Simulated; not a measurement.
Two isomers of CH6BFOSi: A = `FCOB[SiH3]`, B = `OB([SiH3])CF`.

Computed with an electronic-structure code on PBE0-D4/def2-TZVP structures; ΔE is electronic, products minus reactants. CCSD(T)/CBS adds triple-zeta CCSD(T) − MP2 to the extrapolated MP2 energy (def2 sets, frozen cores). Functionals use def2-TZVPP. B3LYP here is the variant with VWN-RPA as its local correlation; programs differ in this. One conformer a species, not always the lowest.

A:

Z-matrix (Å, degrees):
```
C
O 1 1.391
F 1 1.366 2 109.6
H 1 1.091 2 107.9 3 -117.7
H 1 1.094 2 111.3 3 119.1
B 2 1.356 1 121.8 3 -70.4
Si 6 2.034 2 126.5 1 -1.4
H 6 1.200 2 114.0 1 177.7
H 7 1.490 6 108.0 2 107.5
H 7 1.490 6 115.5 2 -13.7
H 7 1.489 6 109.1 2 -135.7
```

B:

```xyz
11

O    -1.300   -0.243   -1.339
B    -0.466    0.013   -0.302
Si    1.446   -0.680   -0.211
C    -1.073    0.894    0.853
F    -0.153    1.124    1.873
H    -0.914   -0.783   -2.032
H     2.424    0.439   -0.154
H     1.650   -1.551    0.978
H     1.746   -1.490   -1.432
H    -1.953    0.408    1.294
H    -1.407    1.867    0.472
```

(1) Which isomer does CCSD(T)/CBS put lower? Give the gap. (Best estimate.)

(2) Give E(B) − E(A) in kcal/mol with r2SCAN-D4, CCSD(T)/def2-TZVPP, CCSD/def2-TZVPP, PBE-D4, MP2/def2-TZVPP, ωB97M-V, B3LYP-D4. (Best estimate.)

Largest T1 diagnostic: 0.014.

## Answers

(1) The calculation gave: B, by 14.1 kcal/mol.

(2) The calculation gave: r2SCAN-D4 -14.1, CCSD(T)/def2-TZVPP -13.2, CCSD/def2-TZVPP -13.3, PBE-D4 -14.5, MP2/def2-TZVPP -14.0, ωB97M-V -14.1, B3LYP-D4 -13.7. None reverses the order clearly.

In def2-TZVPP, CCSD(T) changes the Hartree–Fock value by −1.8 kcal/mol (the triples alone add +0.1 kcal/mol) and MP2 changes it by −2.6 kcal/mol.

Wall times of runs on species here (11 atoms): PBE-D4/def2-TZVPP single point (2 runs), 1.9 s each; B3LYP-D4/def2-TZVPP single point (2 runs), 2.9 to 3.6 s each; r2SCAN-D4/def2-TZVPP single point (2 runs), 3 to 3.8 s each; wB97M-V/def2-TZVPP single point (2 runs), 8.5 to 10 s each; PBE0-D4/def2-TZVP relaxation (2 runs), 23 to 61 s each; PBE0-D4/def2-TZVP vibrational analysis, 2.7 min. They ran on 4 threads of Arm Neoverse V2 or virtual AMD Turin. The hosts were shared, and the program was a development build.
